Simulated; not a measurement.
Program: an electronic-structure code. Geometries: PBE0-D4/def2-TZVP. ΔE: electronic, gas phase. CCSD(T)/CBS is the MP2 limit (def2-TZVPP, def2-QZVPP) plus CCSD(T) − MP2 in def2-TZVPP, frozen cores. This one scheme is used for every species. DFT in def2-TZVPP. One conformer a species, not always the lowest.

Consider the ligand exchange at a B–Cl bond: `CB([SiH3])Cl` + CH₃NH₂ → `CNB(C)[SiH3]` + HCl.

| level | ΔE (eV) |
| --- | --- |
| r2SCANh-D4 | -0.49 |
| PBE | -0.49 |
| HF/def2-SVP | -0.42 |
| HF/CBS(def2) | -0.37 |

What does CCSD(T)/CBS give? (An estimate is asked.)

The program gave: -0.52 eV. The listed levels differ from it by 0.03, 0.03, 0.10, 0.15 eV.

Largest T1 diagnostic among the species: 0.013.

In def2-TZVPP, CCSD(T) changes the Hartree–Fock value by −0.18 eV (the triples alone add −0.02 eV) and MP2 changes it by −0.17 eV. At CCSD(T), def2-SVP lies −0.09 eV from the extrapolated value and def2-TZVPP −0.03 eV.

CCSD(T)/CBS has its own doubt, a few kJ/mol and more with outer-core shells, so smaller differences from it don't rank the levels.

Wall times of runs on species here (2 to 15 atoms): CCSD(T)/def2-QZVPP single point, 0.95 s on 2 threads; PBE0-D4/def2-TZVP vibrational analysis (4 runs), 1.5 s to 7.9 min each on 2 to 4 threads. The processor wasn't recorded. The program was a development build.
